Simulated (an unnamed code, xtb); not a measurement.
One start, two levels: C3H9OSi (intended: SMILES [CH2][Si](C)(C)O), positions of C4 and O5 exchanged.

```xyz
14

C     -1.8556     0.2141    -0.4500
Si    -0.1337     0.1928     0.2230
C      0.4609    -1.6204     0.3981
C     -0.0344     0.9729     1.6605
O      1.1005     1.1310    -0.8825
H     -2.6999     0.5886     0.0994
H     -2.0965    -0.1550    -1.4317
H     -0.1907    -2.1956     1.0495
H      1.4625    -1.6582     0.8157
H      0.4838    -2.1178    -0.5647
H      2.1062     1.0657    -0.4810
H      0.8388     2.1809    -0.9561
H      1.1107     0.7167    -1.8850
H     -0.5524     0.6840     2.4049
```
Charge 0, spin multiplicity 2.

With GFN2-xTB (xtb 6.7.1) the first stationary point (minimum of the loosely bound pieces) lies 219.9 kcal/mol below the start; it ends as a complex of C3H7Si + H2O (closest contact Si2···O5 2.7 Å); point group Cs.

**Question.** What does PBE0/def2-TZVP, unrestricted in the unnamed code give from the same start?

**Answer.** The same connectivity: the first stationary point (minimum of the loosely bound pieces) lies 199.9 kcal/mol below the start; it ends as a complex of C3H7Si + H2O (closest contact C1···H13 2.4 Å); point group C1.
Bond lengths (Å): C1–Si2 1.750, C1–H6 1.085, C1–H7 1.085, Si2–C3 1.858, Si2–C4 1.759, C3–H8 1.091, C3–H9 1.093, C3–H10 1.092, C4–H12 1.085, C4–H14 1.084, O5–H11 0.960, O5–H13 0.967; angles (°): Si2–C1–H6 121.2, Si2–C1–H7 123.6, H6–C1–H7 115.1, C1–Si2–C3 120.5, C1–Si2–C4 119.3, C3–Si2–C4 120.2, Si2–C3–H8 110.8, Si2–C3–H9 109.5, Si2–C3–H10 111.0, H8–C3–H9 108.7, H8–C3–H10 108.6, H9–C3–H10 108.2, Si2–C4–H12 121.4, Si2–C4–H14 123.5 (the first ones only); closest contact between the pieces: C1···H13 2.40. Which piece holds the spin is not read from the run. Distances between the pieces and their soft modes are only loosely converged.
GFN2-xTB: This xTB method has no spin polarisation; the multiplicity only sets the occupations.
PBE0: Another start of this set ends 64.5 kcal/mol lower at this level (the intended structure, SMILES [CH2][Si](C)(C)O; C1).
PBE0: <S²> = 0.80. Bonds are judged by distance (1.2 times the sum of covalent radii, 1.32 for bridging hydrogen, 1.5 where pieces are held stiffly; atoms across a flat four-ring of two O, N, S or halogen bridges, and doubly bridged s-block atoms, are not joined).
